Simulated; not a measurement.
Reactions of C₂H₅FOS, SMILES `FCOCS`.

Gas-phase electronic energies from the program, PBE0-D4/def2-TZVP geometries. CCSD(T)/CBS is the MP2 limit (def2-TZVPP, def2-QZVPP) plus CCSD(T) − MP2 in def2-TZVPP, frozen cores. This one scheme is used for every species, atoms too. Functionals use def2-TZVPP. No spin–orbit coupling; open shells (•) take unrestricted orbitals. Spin–orbit coupling would lower the free atoms: a little for C, F, O, S. Each species was taken in one conformer, which may not be the lowest.

```csv
reaction,CCSD/CBS(def2) (eV),PBE0-D4 (eV),B2PLYP (eV),MP2/CBS(def2) (eV),CCSD(T)/CBS(def2) (eV)
`FCOCS` + `[AlH3]` → `[AlH2][CH2]OCS` + H–F,-0.45,-0.42,-0.36,-0.59,-0.49
`FCOCS` + CH₃NH₂ → `CNCS` + `OCF`,-0.16,-0.17,-0.13,-0.20,-0.16
`FCOCS` → `[CH]F` + `OCS`,3.76,4.06,3.83,4.05,3.79
`FCOCS` + `C[O][AlH2]` → `C[O][AlH][CH2]F` + `OCS`,-0.13,-0.10,-0.09,-0.15,-0.12
`FCOCS` → 2 C• + F• + 5 H• + O• + S•,37.16,37.94,37.33,38.64,37.82
`FCOCS` + `CCl` → `FCOCCCl` + H₂S,-0.25,-0.22,-0.21,-0.23,-0.24
`FCOCS` + H₂ → `COCS` + H–F,-0.86,-0.78,-0.76,-0.89,-0.84
`FCOCS` + `O[SiH3]` → `[SiH3]OCS` + `OCF`,0.10,0.07,0.09,0.11,0.10
`FCOCS` + NH₃ → `NCOCF` + H₂S,-0.06,-0.08,-0.09,-0.01,-0.05
`FCOCS` + `OBO` → `OBOCF` + `OCS`,0.20,0.21,0.21,0.23,0.21
```

Largest T1 diagnostic: 0.018, for `[CH]F`.

Wall-clock times of runs on species here (2 to 12 atoms): PBE0-D4/def2-TZVPP single point (22 runs), 0.05 to 4.9 s each; PBE0-D4/def2-TZVP vibrational analysis (17 runs), 0.15 s to 2.5 min each. They ran on 2 to 4 threads of various AMD EPYC, Arm Neoverse and Intel Xeon processors (where recorded). Some hosts were shared with other jobs. The program was a development build.
